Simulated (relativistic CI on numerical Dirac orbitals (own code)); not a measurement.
# Radial parameters of Ds LXIII

Calculated at this level of theory: Dirac-Coulomb-Breit CI, orbitals from a KLI potential per configuration, model QED (radiative potential, 1s self-energy scaled to tabulated hydrogen-like ionisation energies), unscaled Slater integrals (own radial code, finite nucleus).

Slater integrals F^k, G^k are unscaled and averaged over j, outside the closed core [Ar] 3d10; ζ comes from projecting the Hamiltonian with its Breit term on Σ l·s of the shell.

- 4s2.4p6.4d10.4f2: F^2(4f,4f) = 470030, F^4(4f,4f) = 309380, F^6(4f,4f) = 227270, ζ(4f) = 95642 cm⁻¹; <r>(4f) = 0.2282, <r^2>(4f) = 0.05886 (bohr units).
- 4s2.4p6.4d9.4f3: ζ(4d) = 429070, F^2(4f,4f) = 469450, F^4(4f,4f) = 308980, F^6(4f,4f) = 226970, F^2(4d,4f) = 403760, F^4(4d,4f) = 261260, G^1(4d,4f) = 391670, G^3(4d,4f) = 276320, G^5(4d,4f) = 204930, ζ(4f) = 95133 cm⁻¹; <r>(4d) = 0.2489, <r^2>(4d) = 0.07105, <r>(4f) = 0.2284, <r^2>(4f) = 0.05899 (bohr units).
- 4s2.4p5.4d10.4f3: ζ(4p) = 4.1048e+06, F^2(4f,4f) = 469470, F^4(4f,4f) = 308990, F^6(4f,4f) = 226970, F^2(4p,4f) = 413450, G^2(4p,4f) = 319190, G^4(4p,4f) = 236190, ζ(4f) = 94917 cm⁻¹; <r>(4p) = 0.2441, <r^2>(4p) = 0.06807, <r>(4f) = 0.2284, <r^2>(4f) = 0.05898 (bohr units).

Averages of the first 10 configurations, taken without configuration mixing, which lowers the lowest level and can move excited configurations by several eV; other configurations of the list can lie among them:

```tsv
Configuration	Parity	States	Average energy above the lowest level (eV)
4s2.4p6.4d10.4f2	even	91	53.0
4s2.4p6.4d9.4f3	odd	3640	529.5
4s2.4p5.4d10.4f3	even	2184	1219.1
4s2.4p6.4d10.4f.5s	odd	28	782.2
4s2.4p6.4d10.4f.5p	even	84	1103.1
4s2.4p6.4d10.5s2	even	1	1531.5
4s.4p6.4d10.4f3	odd	728	1962.7
4s2.4p6.4d9.4f2.5s	even	1820	1253.2
4s2.4p6.4d10.5s.5p	odd	12	1847.5
4s2.4p6.4d10.4f.5d	odd	140	1405.3
```

The calculation behind this took 1.8 s of wall time on one thread (processor not recorded).
